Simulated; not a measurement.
Reactions of `CO[SiH](N)Cl`.

Computed with an electronic-structure code on PBE0-D4/def2-TZVP structures; ΔE is electronic, products minus reactants. CBS: MP2 limit from def2 TZ/QZ plus the TZ coupled-cluster correction, frozen cores. This one scheme is used for every species. Functionals use def2-TZVPP. One conformer a species, not always the lowest.

| reaction | CCSD(T)/CBS(def2) (kJ/mol) |
| --- | --- |
| `CO[SiH](N)Cl` → `CO[Si]Cl` + NH₃ | 199 |
| `CO[SiH](N)Cl` + `[SiH3]OBCl` → `CO[SiH2]N` + `[SiH3]OB(Cl)Cl` | 39 |
| `CO[SiH](N)Cl` + HCl → `CO[SiH](Cl)Cl` + NH₃ | ? |
| `CO[SiH](N)Cl` → `N[Si]Cl` + CH₃OH | 238 |
| `CO[SiH](N)Cl` + NH₃ → `N[SiH](N)Cl` + CH₃OH | 43 |
| `CO[SiH](N)Cl` + `N[SiH](F)S` → `N[Si@H](F)S[Si@@H](N)Cl` + CH₃OH | 45 |
| `CO[SiH](N)Cl` + CH₃NH₂ → `CN[SiH](Cl)OC` + NH₃ | ? |
| `CO[SiH](N)Cl` + silanol → `CO[SiH](Cl)O[SiH3]` + NH₃ | -68 |
| `CO[SiH](N)Cl` + `[OH][Al]([F])[SH]` → `C[O][Al]([F])[SH]` + `N[SiH](O)Cl` | ? |
| `CO[SiH](N)Cl` + `O=C([SiH3])O[SiH3]` → `CO[Si](N)([SiH3])Cl` + `O=CO[SiH3]` | -13 |

Fill in the missing values. (An estimate is asked.)

The program gave: `CO[SiH](N)Cl` + HCl → `CO[SiH](Cl)Cl` + NH₃: -40.3 kJ/mol; `CO[SiH](N)Cl` + CH₃NH₂ → `CN[SiH](Cl)OC` + NH₃: -6.2 kJ/mol; `CO[SiH](N)Cl` + `[OH][Al]([F])[SH]` → `C[O][Al]([F])[SH]` + `N[SiH](O)Cl`: +2.3 kJ/mol.

Largest T1 diagnostic: 0.016, for `O=C([SiH3])O[SiH3]`.

Wall times of runs on species here (2 to 14 atoms): PBE0-D4/def2-TZVPP single point (23 runs), 0.2 to 12 s each on 2 to 4 threads, plus one NVIDIA H100 GPU for 4 of the runs; PBE0-D4/def2-TZVP vibrational analysis (16 runs), 1.5 s to 3.2 min each on 2 to 4 threads. They ran on various AMD EPYC and Arm Neoverse processors (where recorded). Some hosts and some GPUs were shared, so the times are rough. The program was a development build.
